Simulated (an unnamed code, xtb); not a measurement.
# Relative energy of two isomers of C3H8GeSi

Structure I: `[CH3][GeH2][C]#C[SiH3]`, a singlet. Structure II: `C[SiH2]C#[C][GeH3]`, a singlet. Both are isolated molecules in the gas phase, relaxed with PBE0-D3(BJ)/def2-SVP.

Runs give these differences E(II) − E(I): GFN2-xTB +8.91 kJ/mol; HF/STO-3G −16.95 kJ/mol (at GFN2-xTB geometries); r2SCAN-D4/def2-SVP −12.00 kJ/mol (at GFN2-xTB geometries).

Task: Which of the two would you expect CCSD(T)/def2-SVP + ΔMP2/def2-TZVPP electronic energies to favour?

Result: Structure II; the calculation gives E(II) − E(I) = −7.46 kJ/mol.

Level by level:

```tsv
level	geometry	E(II) − E(I) (kJ/mol)	departure from the last row (kJ/mol)	job, with rough time for the two
GFN2-xTB	GFN2-xTB	+8.91	+16.38	optimisation
HF/STO-3G	GFN2-xTB	−16.95	−9.49	single point, 0.36 s
r2SCAN-D4/def2-SVP	GFN2-xTB	−12.00	−4.54	single point, 3.1 s
PBE0-D3(BJ)/def2-SVP	PBE0-D3(BJ)/def2-SVP	−13.13	−5.67	optimisation, 20 s
HF/def2-SVP	PBE0-D3(BJ)/def2-SVP	−11.32	−3.86	part of the CCSD(T) run
MP2/def2-SVP	PBE0-D3(BJ)/def2-SVP	−10.08	−2.61	part of the CCSD(T) run
CCSD(T)/def2-SVP	PBE0-D3(BJ)/def2-SVP	−10.44	−2.98	single point
CCSD(T)/def2-SVP + ΔMP2/def2-TZVPP	PBE0-D3(BJ)/def2-SVP	−7.46		single point, 44 s
```

As drawn, II has 1 C–Si, 1 Ge–H in place of 1 C–Ge, 1 Si–H.

GFN2-xTB puts the two in the other order. The largest departure from CCSD(T)/def2-SVP + ΔMP2/def2-TZVPP is that of GFN2-xTB, 16.38 kJ/mol. A small imaginary or near-zero mode remains, so no thermal terms are given. The last row adds to CCSD(T) the change of the MP2 difference between the two basis sets, here +2.98 kJ/mol.

The correlated steps freeze 17 core orbitals; the filled d shell of Ge is correlated, in a basis made for valence electrons. Programs: unnamed code, xtb 6.7.1; the last row on 4 threads of Arm Neoverse V1 on a shared host.
